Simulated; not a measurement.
Species: No. Configuration: [Rn] 5f14 7s2 (the NIST ground configuration). All-electron calculation, Dirac Kohn-Sham, OLYP, spin-unpolarised, spherical densities, finite nucleus; Fermi nuclear charge, rms radius 5.9 fm (estimated from 0.836 A^(1/3) + 0.57 fm). Program: a radial shooting solver on a logarithmic mesh with Libxc functionals.

Unscreened Slater integrals over Kohn-Sham orbitals (eV). Large and small components are both included. Empty in this configuration: 7p1/2.

\begin{tabular}{lr}
integral & value \\ \hline
F0(7s1/2,7s1/2) & 6.4238 \\
F0(7s1/2,5f7/2) & 8.3024 \\
G3(7s1/2,5f7/2) & 0.38165 \\
F0(7s1/2,5f5/2) & 8.3255 \\
G3(7s1/2,5f5/2) & 0.34302 \\
F0(7s1/2,6p3/2) & 8.0404 \\
G1(7s1/2,6p3/2) & 0.96002 \\
F0(7s1/2,7p1/2) & 4.9043 \\
G1(7s1/2,7p1/2) & 2.7185 \\
F0(5f7/2,5f7/2) & 23.246 \\
F2(5f7/2,5f7/2) & 11.323 \\
F4(5f7/2,5f7/2) & 7.3471 \\
F6(5f7/2,5f7/2) & 5.3818 \\
F0(5f7/2,5f5/2) & 23.705 \\
F2(5f7/2,5f5/2) & 11.574 \\
F4(5f7/2,5f5/2) & 7.5200 \\
G2(5f7/2,5f5/2) & 11.552 \\
G4(5f7/2,5f5/2) & 7.5084 \\
G6(5f7/2,5f5/2) & 5.5042 \\
F0(5f7/2,6p3/2) & 17.231 \\
F2(5f7/2,6p3/2) & 7.0979 \\
G2(5f7/2,6p3/2) & 4.3775 \\
G4(5f7/2,6p3/2) & 3.2262 \\
F0(5f7/2,7p1/2) & 5.5462 \\
G4(5f7/2,7p1/2) & 0.11685 \\
F0(5f5/2,5f5/2) & 24.187 \\
F2(5f5/2,5f5/2) & 11.852 \\
F4(5f5/2,5f5/2) & 7.7138 \\
F0(5f5/2,6p3/2) & 17.410 \\
F2(5f5/2,6p3/2) & 7.0132 \\
G2(5f5/2,6p3/2) & 4.1289 \\
G4(5f5/2,6p3/2) & 3.0743 \\
F0(5f5/2,7p1/2) & 5.5537 \\
G2(5f5/2,7p1/2) & 0.12265 \\
F0(6p3/2,6p3/2) & 14.915 \\
F2(6p3/2,6p3/2) & 8.0848 \\
F0(6p3/2,7p1/2) & 5.4591 \\
G2(6p3/2,7p1/2) & 0.21190 \\
F0(7p1/2,7p1/2) & 4.1264 \\
\end{tabular}

Cost: the calculation behind this took 0.21 s on one thread (processor not recorded).
